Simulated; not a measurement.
C2H3FSSi, SMILES `FC1[SiH2]C1=S`. Charge 0, multiplicity 1.

```xyz
8

F    -2.081    0.103   -0.339
C    -0.849    0.326    0.164
Si    0.950    0.264   -0.514
C    -0.027   -0.728    0.721
S    -0.252   -2.248    1.185
H    -0.814    1.254    0.751
H     1.366   -0.479   -1.720
H     1.707    1.508   -0.248
```

**Question.** What are the harmonic wavenumbers in cm⁻¹ at PBE0-D4/def2-TZVP (finite differences of forces, unscaled)? (An estimate is asked.)

**Answer.** The calculation gave: 161, 194, 255, 417, 513, 583, 628, 650, 668, 820, 880, 923, 1158, 1292, 1413, 2243, 2286, 3049.

**Question.** Is this a minimum?

**Answer.** Yes, all 18 modes are real.

**Question.** Give the ideal-gas thermochemistry at 298.15 K and 1 bar (rigid rotor, harmonic oscillator; point group C1, symmetry number 1).

**Answer.** Zero-point energy 108.5 kJ/mol; H(298) − E = 126.2 kJ/mol; entropy 323.6 J/(mol·K), of which translation 167.0, rotation 114.2, vibration 42.3; G(298) − E = 29.7 kJ/mol.

Wall-clock times of runs on this molecule (8 atoms): PBE0-D4/def2-TZVP relaxation, 5.1 min; PBE0-D4/def2-TZVP vibrational analysis, 8.4 min. They ran on 2 threads of AMD EPYC. The hosts were shared, so the times are rough. The program was a development build.
